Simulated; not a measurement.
Reaction: SiH3F (SMILES F[SiH3]) → SiH2F (SMILES F[SiH2], doublet) + H (doublet) (the H-Si bond breaks)
Each species at its own B3LYP-D3(BJ)/def2-TZVP minimum.

Total energies in hartree. Radicals and triplets start from unrestricted determinants; spin-orbit coupling is neglected. Cores are frozen in correlated methods. No relativity. For partners of very few electrons the exact lower level stands in for a higher one.

| species | HF/cc-pV(T+d)Z | CCSD(T)/cc-pV(T+d)Z | HF/cc-pV(Q+d)Z | CCSD(T)/cc-pV(Q+d)Z | CCSDT(Q)/cc-pV(T+d)Z |
|---|---|---|---|---|---|
| 1: SiH3F (SMILES F[SiH3]) | -390.23008 | -390.64615 | -390.24433 | -390.69292 | -390.64699 |
| 2: SiH2F (SMILES F[SiH2], doublet) | -389.60431 | -389.98995 | -389.61844 | -390.03521 | -389.99088 |
| 3: H (doublet) | -0.49981 | -0.49981 | -0.49995 | -0.49995 | -0.49981 |

Work out the bond dissociation energy (enthalpy at 298 K, B3LYP-D3(BJ) rigid-rotor harmonic-oscillator terms) in kJ/mol: take Hartree-Fock from cc-pV(Q+d)Z, extrapolate the CCSD(T) correlation energy as X^-3 (X = 3, 4), and add CCSDT(Q) - CCSD(T) in cc-pV(T+d)Z. The further terms named in the bracket sum to -0.00767 hartree. 1 hartree = 2625.5 kJ/mol.


Species 1: correlation (64·(-0.44859) - 27·(-0.41607))/37 = -0.47232; step -0.00084; E1 = -390.24433 + (-0.47232) + (-0.00084) = -390.71749
Species 2: correlation (64·(-0.41677) - 27·(-0.38564))/37 = -0.43949; step -0.00093; E2 = -389.61844 + (-0.43949) + (-0.00093) = -390.05886
Species 3: correlation (64·(0.00000) - 27·(0.00000))/37 = 0.00000; step +0.00000; E3 = -0.49995 + (0.00000) + (+0.00000) = -0.49995
-1·E1 +1·E2 +1·E3 -0.00767 = 0.15101 hartree = 396.5 kJ/mol.
